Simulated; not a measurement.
Os3+, configuration [Xe] 4f14 5d5 (the NIST ground configuration).

All-electron calculation, Dirac Kohn-Sham, LDA (Slater exchange, VWN5 correlation), spin-unpolarised, spherical densities, point nucleus; open shells are shared between the two j in proportion to 2j + 1. Program: a radial shooting solver on a logarithmic mesh with Libxc functionals.

Energy parts (eV):
total: -469936.75
kinetic: 533474.37
electron-nucleus: -1175665.98
Hartree: 181234.45
exchange-correlation: -8979.59

Orbitals (lengths in bohr, moments of r in powers of bohr; r(max) is where P^2 peaks):
| orbital | occ. | eigenvalue (eV) | <r> | r(max) |
|---|---|---|---|---|
| 1s1/2 | 2 | -73740.41 | 0.01774 | 0.01103 |
| 2s1/2 | 2 | -12860.20 | 0.07429 | 0.06363 |
| 2p1/2 | 2 | -12316.45 | 0.06132 | 0.04711 |
| 2p3/2 | 4 | -10786.68 | 0.06951 | 0.05416 |
| 3s1/2 | 2 | -3015.859 | 0.1935 | 0.1792 |
| 3p1/2 | 2 | -2772.385 | 0.1836 | 0.1675 |
| 3p3/2 | 4 | -2438.862 | 0.1987 | 0.1819 |
| 3d3/2 | 4 | -2030.112 | 0.1735 | 0.1420 |
| 3d5/2 | 6 | -1957.816 | 0.1781 | 0.1460 |
| 4s1/2 | 2 | -660.2003 | 0.4319 | 0.4054 |
| 4p1/2 | 2 | -558.1049 | 0.4358 | 0.4043 |
| 4p3/2 | 4 | -479.5162 | 0.4697 | 0.4346 |
| 4d3/2 | 4 | -311.7957 | 0.4827 | 0.4295 |
| 4d5/2 | 6 | -297.2392 | 0.4940 | 0.4390 |
| 5s1/2 | 2 | -122.3629 | 1.003 | 0.9130 |
| 5p1/2 | 2 | -90.6247 | 1.092 | 0.9716 |
| 4f5/2 | 6 | -84.6847 | 0.5518 | 0.4024 |
| 4f7/2 | 8 | -81.8723 | 0.5600 | 0.4073 |
| 5p3/2 | 4 | -78.0810 | 1.189 | 1.053 |
| 5d3/2 | 2 | -36.0534 | 1.584 | 1.303 |
| 5d5/2 | 3 | -34.7704 | 1.629 | 1.340 |
| 6s1/2 | 0 | -30.7962 | 2.441 | 2.222 |
| 6p1/2 | 0 | -23.5571 | 2.808 | 2.542 |
| 6p3/2 | 0 | -21.7333 | 3.004 | 2.737 |
| 6d3/2 | 0 | -12.7655 | 4.201 | 3.859 |
| 6d5/2 | 0 | -12.5471 | 4.273 | 3.936 |
| 5f5/2 | 0 | -9.9994 | 4.085 | 3.477 |
| 5f7/2 | 0 | -9.9780 | 4.101 | 3.491 |

The highest occupied level is 5d5/2 at -34.770 eV. The density falls to 0.001 e/bohr^3 at r = 3.40 bohr. For comparison, the ionisation energy in NIST's Atomic Spectra Database is 41 eV (theoretical). In exact Kohn-Sham theory the highest level is minus the ionisation energy, but local and semilocal functionals leave it too shallow, through self-interaction and a potential that decays too fast; potentials with the right tail come closer.

Beside tabulated values, note that spin-unpolarised runs miss the spin-polarisation part of the exchange energy of open shells.

Cost: the run behind this took 0.2 s (wall time) on one thread (processor not recorded).
